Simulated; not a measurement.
`[CH3][AlH][CH2][GeH3]` + `[SiH3]S` → `[SiH3]S[CH2][GeH3]` + `[CH3][AlH2]`  (substitution at a C–Al bond)

Computed with an electronic-structure code on PBE0-D4/def2-TZVP structures; ΔE is electronic, products minus reactants. CBS: MP2 limit from def2 TZ/QZ plus the TZ coupled-cluster correction, frozen cores. This one scheme is used for every species. Functionals use def2-TZVPP. B3LYP here is the variant with VWN-RPA as its local correlation; programs differ in this. For Ge outer-core shells are correlated without core-valence functions, which leaves a few kJ/mol of doubt a bond. Scalar relativity is left out up to krypton. One conformer a species, not always the lowest.

| level | ΔE (kcal/mol) | difference from CCSD(T)/CBS |
| --- | --- | --- |
| PBE-D4 | 16.2 | -0.6 |
| r2SCAN-D4 | 17.6 | 0.8 |
| PBE0-D4 | 16.7 | -0.1 |
| B3LYP-D4 | 16.0 | -0.8 |
| ωB97X-V | 16.1 | -0.7 |
| ωB97M-V | 17.0 | 0.2 |
| B2PLYP | 16.9 | 0.1 |
| PBE | 16.8 | 0.0 |
| B3LYP | 17.0 | 0.2 |
| HF/def2-TZVPP | 16.5 | -0.3 |
| SCS-MP2/def2-TZVPP | 16.3 | -0.5 |
| CCSD/def2-TZVPP | 17.4 | 0.6 |
| CCSD(T)/def2-TZVPP | 17.2 | 0.4 |
| SCS-MP2/def2-QZVPP | 16.1 | -0.7 |
| HF/CBS(def2) | 16.5 | -0.3 |
| MP2/CBS(def2) | 16.5 | -0.3 |
| CCSD(T)/CBS | 16.8 | 0 |

Largest T1 diagnostic among the species: 0.011.

The D4 term adds −1.0 kcal/mol with B3LYP and −0.5 kcal/mol with PBE0; it sums over pairs of atoms, weighted by their polarisabilities, and B3LYP, whose exchange is more repulsive, gets the larger term.

CCSD(T)/CBS has its own doubt, a few kJ/mol and more with outer-core shells, so smaller differences from it don't rank the levels.

Wall-clock times of runs on species here (6 to 13 atoms): PBE-D4/def2-TZVPP single point (4 runs), 1.3 to 3.3 s each on 2 to 4 threads; B97M-V/def2-TZVPP single point (3 runs), 4.2 to 13 s each on 2 to 4 threads; PBE0-D4/def2-TZVP relaxation (4 runs), 4.3 to 62 s each on 2 to 4 threads; CCSD(T)/def2-QZVPP single point, 6.2 min on 2 threads. They ran on Arm Neoverse V1 or Arm Neoverse V2 (where recorded). Some hosts were shared, so the times are rough. The program was a development build.
